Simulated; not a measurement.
Species: Pa47+. Configuration: [Kr] 4d8.

All-electron calculation, scalar-relativistic Kohn-Sham, PBEsol, spin-polarised, spherical densities, finite nucleus; open shells are filled with parallel spins first (spin-orbit coupling, left out, can overturn this in heavy ions); Fermi nuclear charge, rms radius 5.6995 fm. Program: a radial shooting solver on a logarithmic mesh with Libxc functionals.

Energy parts (hartree):
total: -25701.1352
kinetic: 30294.2011
electron-nucleus: -61197.9110
Hartree: 5566.5597
exchange-correlation: -363.9851

Orbitals (lengths in bohr, moments of r in powers of bohr; r(90%) holds 90 % of the orbital's charge):
| orbital | occ. | eigenvalue (hartree) | r(90%) | <r> |
|---|---|---|---|---|
| 1s up | 1 | -4229.179 | 0.0257 | 0.01388 |
| 1s down | 1 | -4229.176 | 0.0257 | 0.01388 |
| 2s up | 1 | -854.3261 | 0.0910 | 0.05828 |
| 2s down | 1 | -854.2238 | 0.0910 | 0.05828 |
| 2p up | 3 | -726.5639 | 0.0885 | 0.05413 |
| 2p down | 3 | -726.4756 | 0.0885 | 0.05412 |
| 3s up | 1 | -274.7647 | 0.219 | 0.1493 |
| 3s down | 1 | -274.7078 | 0.219 | 0.1492 |
| 3p up | 3 | -238.9977 | 0.228 | 0.1527 |
| 3p down | 3 | -238.9355 | 0.228 | 0.1527 |
| 3d up | 5 | -207.9116 | 0.214 | 0.1385 |
| 3d down | 5 | -207.8230 | 0.214 | 0.1385 |
| 4s up | 1 | -121.3009 | 0.432 | 0.3048 |
| 4s down | 1 | -121.0787 | 0.432 | 0.3048 |
| 4p up | 3 | -108.4566 | 0.457 | 0.3202 |
| 4p down | 3 | -108.2392 | 0.458 | 0.3203 |
| 4d up | 5 | -96.20160 | 0.466 | 0.3198 |
| 4d down | 3 | -95.98235 | 0.466 | 0.3199 |

The highest occupied level is 4d down at -2611.8 eV. Summed over all electrons, <r^2> = 2.309 bohr^2, which gives a Langevin (diamagnetic) susceptibility term of -1.83 x 10^-6 cm^3/mol. The density falls to 0.001 e/bohr^3 at r = 0.90 bohr. For comparison, the ionisation energy in NIST's Atomic Spectra Database is 2620 eV (theoretical). In exact Kohn-Sham theory the highest level is minus the ionisation energy, but local and semilocal functionals leave it too shallow, through self-interaction and a potential that decays too fast; potentials with the right tail come closer.

Run time: the calculation behind this took 0.17 s of wall time on one thread (processor not recorded).
